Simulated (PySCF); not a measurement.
# Substituent effects on heavy-element NMR

GIAO PBE0/pcSseg-1 with x2c-TZVPall-2c (s decontracted) on the heavy atoms, X2C, PBE0-D3(BJ)/def2-SVP geometries, gas phase, PySCF. M is the heaviest atom of each compound, L the lightest kind of atom bonded to it; the spin change is spin–orbit less spin-free X2C; one conformer each, equivalent atoms averaged; a dash stands where the basis or a missing run makes a value unusable.

Known, with spin–orbit coupling:
```tsv
compound	M	σ(M), ppm	δ(M), ppm (reference)	L	σ(L), ppm	spin change at L, ppm	size of Vzz(M), au
TcMe(NCMe)O3	Tc	-1672	440 (TcO4-)	C	162.6	+0.7	1.48
```

Q: Fill in the table for: TcMe(NH3)O3; TcMe(H2O)O3; TcMe(py)O3.

A: 
| compound | M | σ(M), ppm | δ(M), ppm (reference) | L | σ(L), ppm | spin change at L, ppm | size of Vzz(M), au |
| --- | --- | --- | --- | --- | --- | --- | --- |
| TcMe(NH3)O3 | Tc | -1881 | 649 (TcO4-) | C | 152.4 | -0.6 | 1.59 |
| TcMe(H2O)O3 | Tc | -1740 | 508 (TcO4-) | C | 157.3 | +0.2 | 1.39 |
| TcMe(py)O3 | Tc | -1850 | 618 (TcO4-) | C | 155.9 | -0.2 | 1.51 |

Run times: 8 timed runs behind this (inputs of 11 to 19 atoms) took 54 s to 14 min of wall time each (median 3.5 min), on one thread of Arm Neoverse V1 or Arm Neoverse V2. The hosts were shared with other jobs.
